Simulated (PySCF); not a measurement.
Molfile (atoms numbered from 1):
```
C6H11ClOSi
     RDKit          3D

 20 19  0  0  0  0  0  0  0  0999 V2000
   -2.3618   -0.6865    0.8176 C   0  0  0  0  0  0  0  0  0  0  0  0
   -1.2605    0.0465    0.1275 C   0  0  0  0  0  0  0  0  0  0  0  0
   -1.7033    1.2516   -0.6367 C   0  0  0  0  0  0  0  0  0  0  0  0
    0.0539   -0.2861    0.1527 C   0  0  0  0  0  0  0  0  0  0  0  0
    0.5749   -1.4370    0.8368 C   0  0  0  0  0  0  0  0  0  0  0  0
    1.7645   -1.7055    0.8624 O   0  0  0  0  0  0  0  0  0  0  0  0
    1.0945    0.5296   -0.5488 C   0  0  0  0  0  0  0  0  0  0  0  0
    2.8861   -0.0878   -0.2736 Si  0  0  0  0  0  4  0  0  0  0  0  0
    3.9057    1.3954   -1.3153 Cl  0  0  0  0  0  0  0  0  0  0  0  0
   -3.0474   -1.0887    0.0709 H   0  0  0  0  0  0  0  0  0  0  0  0
   -2.0197   -1.4993    1.4480 H   0  0  0  0  0  0  0  0  0  0  0  0
   -2.9276    0.0130    1.4330 H   0  0  0  0  0  0  0  0  0  0  0  0
   -1.2966    2.1553   -0.1818 H   0  0  0  0  0  0  0  0  0  0  0  0
   -1.3272    1.2184   -1.6585 H   0  0  0  0  0  0  0  0  0  0  0  0
   -2.7864    1.3306   -0.6592 H   0  0  0  0  0  0  0  0  0  0  0  0
   -0.1261   -2.1077    1.3503 H   0  0  0  0  0  0  0  0  0  0  0  0
    1.0179    1.5717   -0.2292 H   0  0  0  0  0  0  0  0  0  0  0  0
    0.8851    0.5386   -1.6221 H   0  0  0  0  0  0  0  0  0  0  0  0
    3.4079    0.1219    1.0707 H   0  0  0  0  0  0  0  0  0  0  0  0
    3.2610   -1.2632   -1.0476 H   0  0  0  0  0  0  0  0  0  0  0  0
  1  2  1  0
  2  3  1  0
  2  4  2  3
  4  5  1  0
  5  6  2  0
  4  7  1  0
  7  8  1  0
  8  9  1  0
  1 10  1  0
  1 11  1  0
  1 12  1  0
  3 13  1  0
  3 14  1  0
  3 15  1  0
  5 16  1  0
  7 17  1  0
  7 18  1  0
  8 19  1  0
  8 20  1  0
M  END
```

Theoretical values (PySCF 2.14): shielding tensors at PBE0/pcSseg-1 (GIAO), GFN2-xTB structure. Isolated molecule, non-relativistic Hamiltonian, one computed conformer, one averaged value for each set of equivalent atoms.

References, each an isolated molecule treated in the same way: ¹³C, ¹H, ²⁹Si against TMS; ¹⁷O vs H2O; ³⁵Cl vs HCl.

```csv
atoms,nucleus,count,δ (ppm)
H13/H14/H15,¹H,3,?
H19/H20,¹H,2,5.68
O6,¹⁷O,1,?
C1,¹³C,1,22.6
C7,¹³C,1,20.2
H17/H18,¹H,2,1.45
Cl9,³⁵Cl,1,?
H10/H11/H12,¹H,3,?
C4,¹³C,1,141.7
H16,¹H,1,9.62
C2,¹³C,1,175.8
Si8,²⁹Si,1,-48.9
C5,¹³C,1,193.1
C3,¹³C,1,27.9
```

Task: Estimate the values marked ?.

Result: 
- H10/H11/H12: 2.37 ppm, hydrogen on an allylic methyl carbon; allylic position
- H13/H14/H15: 2.14 ppm, hydrogen on an allylic methyl carbon; allylic position
- O6: 555.6 ppm, aldehyde oxygen
- Cl9: 35 ppm, chlorine bonded to Si

Shifts are as computed. Against solution values, carbons near 30 ppm lie about +3 ppm off and those near 130 ppm about +5 ppm. Of 1211 compounds with measured shifts, 218 miss one by over three times the rms of a fit or turn the order of signals round; such compounds aren't used in these exercises. Unscaled 17O shifts of doubly bonded oxygen tend to come out too high, by tens of ppm or more. Experimental scales use liquid or dissolved standards, which lie at an offset from isolated H2O (liquid H2O: subtract about 36 ppm).

The PBE0/pcSseg-1 NMR shielding run behind this (20 atoms in its input) took 1.7 min on one thread of Intel Xeon at 2.7 GHz, with a peak memory of 1 GiB. The host was shared with other jobs, which can slow a run.
